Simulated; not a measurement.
Reaction (ligand exchange at the Al–C bond): `C[CH](C)[AlH][SH]` + `NC[SiH3]` → `[SiH3]C[NH][AlH][SH]` + propane

Program: an electronic-structure code. Geometries: PBE0-D4/def2-TZVP. ΔE: electronic, gas phase. CBS: MP2 limit from def2 TZ/QZ plus the TZ coupled-cluster correction, frozen cores. Each species was taken in one conformer, which may not be the lowest.

| species | CCSD/def2-TZVPP energy (Eh) |
| --- | --- |
| `C[CH](C)[AlH][SH]` | -759.25165 |
| `NC[SiH3]` | -385.92848 |
| `[SiH3]C[NH][AlH][SH]` | -1026.32898 |
| `CCC` | -118.89485 |

Question: Work out ΔE.

Answer: ΔE = (-1026.32898) + (-118.89485) − (-759.25165) − (-385.92848) = -0.04370 Eh = -1.19 eV. CCSD(T)/CBS gives -1.16 eV.

Largest T1 diagnostic among the species: 0.012.

In def2-TZVPP, CCSD(T) changes the Hartree–Fock value by +0.09 eV (the triples alone add +0.01 eV) and MP2 changes it by +0.08 eV.

Wall times of runs on species here: CCSD(T)/def2-TZVPP single point (4 runs), 38 s to 15 min each. They ran on 2 to 4 threads of Arm Neoverse V1 or Arm Neoverse V2 (where recorded). Some shared hosts; development build.
